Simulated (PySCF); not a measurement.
Predicted microwave data (PySCF 2.14.0, PBE0-D3(BJ)/def2-SVP geometry optimisation, gas phase) for one isomer of C2H7ClSi:

```
Rotational constants : A = 5331, B = 3235, C = 2279 MHz
Dipole components    : |μa| = 2.14 D, |μb| = 0.00 D, |μc| = 0.20 D
Inertial defect      : -29.26 u·Å²
κ                    : -0.37
```

**Question.** Which structure is it? (One computed conformer of each.)
A. `[SiH3:1][CH2:2][CH2:3][Cl:4]` with Si1–C2–C3–Cl4 180°
B. `[CH3:1][CH2:2][SiH2:3][Cl:4]` with C1–C2–Si3–Cl4 -179°
C. SiHMe2Cl, `[H][Si](C)(C)Cl`

**Answer.** C. It is [H][Si](C)(C)Cl, an asymmetric top, point group Cs. The candidates at the same level (rigid rotor, commonest isotopes):

```json
{"SMILES": "CC[SiH2]Cl", "A (MHz)": "14327", "B (MHz)": "1860", "C (MHz)": "1714", "μa (D)": "2.01", "μb (D)": "0.02", "μc (D)": "0.00", "Δ (u·Å²)": "-12.26", "point group": "Cs", "rotor": "near-prolate asymmetric top"}
{"SMILES": "[H][Si](C)(C)Cl", "A (MHz)": "5331", "B (MHz)": "3235", "C (MHz)": "2279", "μa (D)": "2.14", "μb (D)": "0.00", "μc (D)": "0.20", "Δ (u·Å²)": "-29.26", "point group": "Cs", "rotor": "asymmetric top"}
{"SMILES": "[SiH3]CCCl", "A (MHz)": "22484", "B (MHz)": "1432", "C (MHz)": "1392", "μa (D)": "1.39", "μb (D)": "0.25", "μc (D)": "0.00", "Δ (u·Å²)": "-12.27", "point group": "Cs", "rotor": "near-prolate asymmetric top"}
```

`[SiH3]CCCl` has A 322 % too high; `CC[SiH2]Cl` has A 169 % too high. In the right answer the mirror of this Cs structure is the ac plane, so μb vanishes by symmetry (the 0.01 D computed is a residue). No structure here is proved a minimum.

Time and hardware: 3 timed runs behind this (PBE0-D3(BJ)/def2-SVP geometry optimisation; inputs of 11 atoms) took 12 to 30 s of wall time each, on one thread of Arm Neoverse V1 (where recorded). Some hosts were shared with other jobs, which can slow a run.
